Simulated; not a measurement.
Valence configurations of At. Method: scalar-relativistic Kohn-Sham, LDA (Slater exchange, Perdew-Wang correlation), spin-polarised, spherical densities, finite nucleus; open shells are filled with parallel spins first (spin-orbit coupling, left out, can overturn this in heavy ions); Fermi nuclear charge, rms radius 5.5391 fm; computed with a radial shooting solver on a logarithmic mesh with Libxc functionals. Energies are relative to [Hg] 6p5; eigenvalues in eV for spin up.

valence                    E (eV)  moment (Bohr magnetons)    e(4f)    e(5d)   e(6p)    e(6s)
[Hg] 6p5                    0.000                        1  -194.87  -39.793  -7.070  -19.841
[Xe] 4f14 5d9 6s2 6p6      34.647                        1  -201.53  -44.742  -7.874  -21.661
[Xe] 4f13 5d10 6s2 6p6     197.98                        1  -217.11  -46.526  -7.881  -21.782
[Xe] 4f14 5d10 6s1 6p6     12.916                        1  -196.61  -41.429  -7.686  -20.902
[Xe] 4f14 5d9.5 6s2 6p5.5  16.927                        1  -198.20  -42.274  -7.476  -20.761

NIST lists [Hg] 6p5 as the ground configuration; this level of theory agrees among the configurations tried. The energies are those of spherical high-spin densities, not of single terms.

Timing: 5 timed runs behind this took 0.29 to 0.34 s of wall time each (median 0.32 s), on one thread (processor not recorded).
